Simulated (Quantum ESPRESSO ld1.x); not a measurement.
The numbers below are computed, except where a source is named.
Task: Species: the polonium ion Po16+. Configuration: [Xe] 4f14 (the NIST ground configuration). Level of theory: Dirac Kohn-Sham, BLYP, spin-unpolarised, spherical densities, point nucleus (ld1.x of Quantum ESPRESSO 7.5).

Spin-orbit splittings of the eigenvalues, e(l+1/2) - e(l-1/2), with zeta = 2 splitting/(2l+1) and mean radii in bohr:

shell  occ.  splitting (eV)  zeta (eV)  <r> j=l-1/2  <r> j=l+1/2
2p        6            2458       1639      0.05290      0.06207
3p        6               ?          ?       0.1586       0.1753
3d       10           116.8      46.73       0.1520       0.1570
4p        6           138.0      91.99       0.3694       0.4038
4d       10           25.89      10.36       0.4054       0.4161
4f       14           6.174      1.764       0.4179       0.4233
5p        6           33.20      22.13       0.8016       0.8633

Estimate the 3p splitting.

Result: 552.8 eV (zeta = 368.6 eV).

Time and hardware: the run behind this took 1.4 s of wall time on one thread (processor not recorded).
